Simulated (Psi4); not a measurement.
**MP2, SCS-MP2 and SOS-MP2 from spin components**

System: C2H8N (SMILES C[NH2+]C), charge +1, singlet, geometry from GFN2-xTB. Level: MP2/def2-SV(P) run with Psi4. Sums are taken with unrounded values, so a last digit can differ.

Input for Psi4:
```
memory 2 GB

molecule {
1 1
C    -0.02333821   -0.27178422    1.23058526
N     0.03459018    0.54534707    0.00080941
C    -0.01095720   -0.26891545   -1.23138777
H     0.81917921   -0.96023702    1.25829085
H     0.01259112    0.36354745    2.11314052
H    -0.94632669   -0.84824181    1.24954279
H     0.89993071    1.10048027    0.00580798
H     0.83180433   -0.95731169   -1.25222260
H     0.03383921    0.36847078   -2.11205406
H    -0.93370156   -0.84531649   -1.26097066
H    -0.75367517    1.20537707   -0.00238562
}

set {
  basis def2-sv(p)
}

energy('mp2')
print_variables()
```

It gave an SCF energy of -134.489448 Eh, a same-spin correlation energy of -0.096842 Eh and an opposite-spin one of -0.322439 Eh.

**Question.** Work out the MP2, SCS-MP2 (6/5 and 1/3) and SOS-MP2 (1.3 and 0) correlation and total energies.

**Answer.** MP2: -0.322439 + (-0.096842) = -0.419281 Eh, total -134.908729 Eh, as the program printed. SCS-MP2: 1.2 × (-0.322439) + (-0.096842)/3 = -0.419208 Eh, total -134.908655 Eh. SOS-MP2: 1.3 × (-0.322439) = -0.419171 Eh, total -134.908619 Eh. Opposite spins carry 77 % of the MP2 correlation; same-spin pairs are already kept apart by exchange.
